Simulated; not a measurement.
The gradient vanishes at this geometry of ZrH4 (point group C4v).

```xyz
5

Zr     0.0000     0.0000     0.7203
H      1.5902     0.0000    -0.1800
H      0.0000     1.5902    -0.1800
H     -1.5902     0.0000    -0.1800
H      0.0000    -1.5902    -0.1800
```
Charge 0, spin multiplicity 1.

**Question.** Minimum or saddle, according to PBE/def2-TZVP with def2 ECPs, restricted as run?

**Answer.** Minimum. Vibrational wavenumbers (cm⁻¹): 364, 364, 542, 718, 738, 1603 (the lowest ones). Another start of this set ends 24.8 kcal/mol lower at this level (tetrahedral; that end against this one: sorted bond angles differing by up to 34°; Td).
